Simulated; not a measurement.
Geometry optimisation, DFT PBE-D3(BJ), scalar-relativistic, plane waves, PAW.

Input file:

```yaml
crystal:
  lattice:
    - [7.67918, 0.0, 0.0]
    - [3.83959, 6.650365, 0.0]
    - [0.0, 0.0, 17.868765]
  atoms:
    - { symbol: H, position: [0.1666667, 0.1666667, 0.0559636] }
    - { symbol: H, position: [0.6666667, 0.1666667, 0.0559636] }
    - { symbol: H, position: [0.1666667, 0.6666667, 0.0559636] }
    - { symbol: H, position: [0.6666667, 0.6666667, 0.0559636] }
    - { symbol: Si, position: [0.1666667, 0.1666667, 0.1399089] }
    - { symbol: Si, position: [0.6666667, 0.1666667, 0.1399089] }
    - { symbol: Si, position: [0.1666667, 0.6666667, 0.1399089] }
    - { symbol: Si, position: [0.6666667, 0.6666667, 0.1399089] }
    - { symbol: Si, position: [-0.1666667, 0.3333333, 0.1837706] }
    - { symbol: Si, position: [0.3333333, 0.3333333, 0.1837706] }
    - { symbol: Si, position: [-0.1666667, 0.8333333, 0.1837706] }
    - { symbol: Si, position: [0.3333333, 0.8333333, 0.1837706] }
    - { symbol: Si, position: [-0.1666667, 0.3333333, 0.3153554] }
    - { symbol: Si, position: [0.3333333, 0.3333333, 0.3153554] }
    - { symbol: Si, position: [-0.1666667, 0.8333333, 0.3153554] }
    - { symbol: Si, position: [0.3333333, 0.8333333, 0.3153554] }
    - { symbol: Si, position: [0.0, 0.0, 0.359217] }
    - { symbol: Si, position: [0.5, 0.0, 0.359217] }
    - { symbol: Si, position: [0.0, 0.5, 0.359217] }
    - { symbol: Si, position: [0.5, 0.5, 0.359217] }
    - { symbol: H, position: [0.0, 0.5, 0.4403642] }
    - { symbol: H, position: [0.5, 0.5, 0.4403642] }
    - { symbol: S, position: [0.4880102, 0.4882438, 0.5170343] }
    - { symbol: H, position: [0.4106612, 0.6856769, 0.528227] }
    - { symbol: H, position: [0.3109872, 0.4980875, 0.528227] }
basis:
  ecutwfc: 420.0
kpoints:
  mp_grid: { grid: [2, 2, 1] }
hamiltonian:
  xc: pbe
  dispersion: d3bj
  pseudopotentials: { kind: paw, paw: { folder: soft_1 } }
scf:
  occupations: { method: gaussian, width: 0.02 }
  lower_state_search: "off"
relax:
  f_tol: 0.03
  max_steps: 60
  adjacent_minimum: "off"
  constraints: [{ sites: [0, 1, 2, 3, 4, 5, 6, 7] }]
```

Run as:

```bash
$ dft run input.yaml --threads 1 --pin off --max-ram 3072MiB --backend cpu --events-out ev --progress --plain --runs-dir out
```

Task: Where does it end, and by what steps?

Result: The forces met the threshold. The force dipped under the threshold on the way, but the program's further checks kept it going. Limits of this set-up: coarse k mesh, thin slab, slab without dipole correction. After 53 steps the energy has fallen by 6.117 eV; S23 moved furthest, 4.04 Å. Parted: H22–S23, S23–H24. Joined: Si17–S23, Si18–H24.

```
step  energy less start (eV)  largest force component (eV/Å)  accepted
   0                  0.0000                           7.963       yes
   2                 -2.2170                           1.989       yes
   4                 -2.8007                           0.839       yes
   6                 -3.1048                           0.533       yes
   8                 -3.3030                           0.280       yes
  10                 -3.3235                           0.057       yes
  12                 -3.3254                           0.462        no
  14                 -3.3309                           0.090       yes
  16                 -3.3388                           0.527       yes
  18                 -3.3650                           0.449       yes
  20                 -3.4021                           0.489       yes
  22                 -3.4585                           0.419       yes
  24                 -3.5335                           0.410       yes
  26                 -3.6420                           0.292       yes
  28                 -3.8193                           0.254       yes
  30                 -4.0569                           0.292       yes
  32                 -4.2561                           0.698       yes
  34                 -4.4027                           0.239       yes
  36                 -4.5613                           0.559       yes
  38                 -5.0185                           1.399       yes
  40                 -5.5679                           1.182       yes
  42                 -5.9311                           0.440       yes
  44                 -6.0815                           0.124       yes
  46                 -6.1086                           0.216       yes
  48                 -6.1150                           0.110       yes
  50                 -6.1161                           0.024       yes
  52                 -6.1165                           0.031       yes
  53                 -6.1166                           0.013       yes
```

```xyz
25
Lattice="7.6792 0.0000 0.0000 3.8396 6.6504 0.0000 0.0000 0.0000 17.8688" Properties=species:S:1:pos:R:3
H 1.920 1.108 1.000
H 5.759 1.108 1.000
H 3.840 4.434 1.000
H 7.679 4.434 1.000
Si 1.920 1.108 2.500
Si 5.759 1.108 2.500
Si 3.840 4.434 2.500
Si 7.679 4.434 2.500
Si 0.000 2.217 3.260
Si 3.840 2.217 3.262
Si 1.919 5.542 3.255
Si 5.760 5.542 3.254
Si 0.000 2.234 5.605
Si 3.839 2.221 5.607
Si 1.913 5.551 5.597
Si 5.766 5.551 5.595
Si 0.000 0.009 6.343
Si 3.839 0.008 6.375
Si 1.925 3.337 6.365
Si 5.754 3.337 6.364
H 1.926 3.345 7.868
H 5.754 3.345 7.867
S 3.843 6.802 8.507
H 7.678 6.647 7.875
H 3.853 5.461 8.713
```

Whether the end is a true minimum wasn't checked by a vibrational analysis.

Time of the run: 9.8 min on 1 thread of Arm Neoverse V1, on a shared host, peak memory 0.92 GiB.
